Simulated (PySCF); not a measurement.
**²⁹Si chemical shifts**

Method: shieldings: GIAO PBE0/pcSseg-1, coordinates at the GFN2-xTB level, in PySCF 2.14.0 with density-fitted response routines (fast rotation and ring inversion assumed for equivalent nuclei, no solvent, single conformer, non-relativistic Hamiltonian).

Shieldings were converted by a linear fit to measured shifts: ²⁹Si (scatter 8.9 ppm rms, 25.8 ppm with the 6 outliers that the fit left out vs TMS, solution or neat liquid). Occasional misses reach two or three times the rms, and more in compound classes unlike the fitted ones.

**Question.** Give the ²⁹Si shifts of `C/C=C(\C)C(C)(C)[SiH3]`, `CC(=O)S[SiH3]`, `C[SiH2][C@H](F)C[SiH3]`, `CC(=S)[SiH2]O`, `CC(C)(C)[C@H]1CC[SiH2]1`.

**Answer.** 
| compound | environment | δ (ppm) |
| --- | --- | --- |
| C/C=C(\C)C(C)(C)[SiH3] | silicon bonded to C, 3 H | -49.1 |
| CC(=O)S[SiH3] | silicon bonded to S, 3 H | -66.3 |
| [CH3:1][SiH2:2][C@H:3]([F:4])[CH2:5][SiH3:6] | Si2: silicon bonded to 2 C, 2 H | -41.2 |
| [CH3:1][SiH2:2][C@H:3]([F:4])[CH2:5][SiH3:6] | Si6: silicon bonded to C, 3 H | -67.2 |
| CC(=S)[SiH2]O | silicon bonded to C, O, 2 H | -45.5 |
| CC(C)(C)[C@H]1CC[SiH2]1 | silicon bonded to 2 C, 2 H, in a 4-membered ring | -37.6 |

**Question.** Order these by ²⁹Si shift, lowest first.
A. C#C[SiH2]SC(C)(C)C
B. C=C[Si@@H]1C[C@H]1SCC
C. C#Cc1ncn([SiH](C)C)n1
D. CS[Si]1(C)CC=CC1
E. CC(C)[Si@@]1(C)C[C@@H]1C
F. CO/C=C(\OC)O[SiH3]

**Answer.** B (-108.5 ppm, silicon bonded to 3 C, H, in a 3-membered ring), E (-69.1 ppm, silicon bonded to 4 C, in a 3-membered ring), A (-59.7 ppm, silicon bonded to C, S, 2 H), F (-42.2 ppm, silicon bonded to O, 3 H), C (-11.0 ppm, silicon bonded to 2 C, N, H), D (24.4 ppm, silicon bonded to 3 C, S, in a 5-membered ring).

Timing: 11 timed runs behind this (PBE0/pcSseg-1 NMR shielding; inputs of 11 to 24 atoms) took 7.2 s to 2.9 min of wall time each (median 56 s), on one thread of various Arm Neoverse and Intel Xeon processors (where recorded). Some hosts were shared with other jobs.
